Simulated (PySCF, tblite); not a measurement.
Isomers of C6H12OSi2. Method: GFN2-xTB as coded in tblite; computed harmonic values from a numerical Hessian at the method's own geometry, unscaled. Against measured fundamentals such values can be off by several per cent, at times by over 20. Modes of hydrogen on silicon can be 10 to 20 % off. One conformer each.

Electronic energies: PBE0/pcSseg-1 single points on the GFN2-xTB geometries (PySCF, gas phase).

| SMILES | electronic energy, lowest = 0 (kcal/mol) |
| --- | --- |
| C#C[SiH2]CC(=O)CC[SiH3] | 83.8 |
| C=C[SiH](C=C)C(=C)O[SiH3] | 74.4 |
| C=C(C)[C@@]1([SiH3])C=CO[SiH2]1 | 53.5 |
| C=CC[C@]1([SiH3])C=CO[SiH2]1 | 58.2 |
| CC#C/C=C\C[SiH2]O[SiH3] | 47.4 |
| CC1=CC[C@@H]2[SiH2]O[SiH2][C@H]12 | 0.0 |
| C=C1CC[C@@H]2[SiH2]O[SiH2][C@H]12 | 3.1 |

Q: How do GFN2-xTB zero-point energies change the relative energies?

A: 
```tsv
SMILES	ZPE (kcal/mol)	of it from modes above 1550 cm⁻¹	electronic (kcal/mol)	with ZPE, lowest = 0 (kcal/mol)	lowest mode (cm⁻¹)	rings
CC1=CC[C@@H]2[SiH2]O[SiH2][C@H]12	100.2	49.7	0.0	0.0	56	2
C=C1CC[C@@H]2[SiH2]O[SiH2][C@H]12	100.5	49.9	3.1	3.4	56	2
CC#C/C=C\C[SiH2]O[SiH3]	94.2	52.0	47.4	41.4	15i	0
C=C(C)[C@@]1([SiH3])C=CO[SiH2]1	96.3	51.8	53.5	49.6	59	1
C=CC[C@]1([SiH3])C=CO[SiH2]1	96.4	51.6	58.2	54.4	51	1
C=C[SiH](C=C)C(=C)O[SiH3]	94.8	55.2	74.4	69.1	23	0
C#C[SiH2]CC(=O)CC[SiH3]	94.8	51.9	83.8	78.5	26	0
```

The zero-point energies span 6.3 kcal/mol, from `CC#C/C=C\C[SiH2]O[SiH3]` to `C=C1CC[C@@H]2[SiH2]O[SiH2][C@H]12`. Slightly imaginary modes are left out of the zero-point energy: `CC#C/C=C\C[SiH2]O[SiH3]` 14.9i cm⁻¹. The order is unchanged.

Q: And how do the electronic energies of GFN2-xTB itself compare?

A: `CC1=CC[C@@H]2[SiH2]O[SiH2][C@H]12` 0.0; `C=C1CC[C@@H]2[SiH2]O[SiH2][C@H]12` 1.7; `CC#C/C=C\C[SiH2]O[SiH3]` 39.1; `C=C(C)[C@@]1([SiH3])C=CO[SiH2]1` 56.7; `C=CC[C@]1([SiH3])C=CO[SiH2]1` 63.4; `C=C[SiH](C=C)C(=C)O[SiH3]` 97.2; `C#C[SiH2]CC(=O)CC[SiH3]` 109.7 kcal/mol, lowest = 0. Against the energies above, taken from the same isomer `CC1=CC[C@@H]2[SiH2]O[SiH2][C@H]12`, the largest difference is 25.9 kcal/mol.

Q: What do entropy and thermal enthalpy add at 298.15 K and 1 bar (rigid rotor, harmonic oscillator, one conformer each)?

A: 
```csv
SMILES,point group,symmetry number,S (cal/(mol K)),H − H(0) (kcal/mol),ZPE + H − H(0) − TS (kcal/mol)
CC1=CC[C@@H]2[SiH2]O[SiH2][C@H]12,C1,1,98.9,7.15,77.8
C=C1CC[C@@H]2[SiH2]O[SiH2][C@H]12,C1,1,96.8,6.88,78.5
C=C(C)[C@@]1([SiH3])C=CO[SiH2]1,C1,1,104.4,7.96,73.1
C=CC[C@]1([SiH3])C=CO[SiH2]1,C1,1,105.8,7.93,72.7
C#C[SiH2]CC(=O)CC[SiH3],C1,1,114.6,8.66,69.3
```

Not tabulated: `CC#C/C=C\C[SiH2]O[SiH3]` (lowest mode only 15i cm⁻¹); `C=C[SiH](C=C)C(=C)O[SiH3]` (lowest mode only 23 cm⁻¹).

Wall time of the runs with 21 atoms in the input: PBE0/pcSseg-1 NMR shielding in PySCF (7 runs), 46 s to 3.4 min each. They ran on one thread of various Arm Neoverse and Intel Xeon processors. Each time covers all that its run computed. The hosts were shared with other jobs.
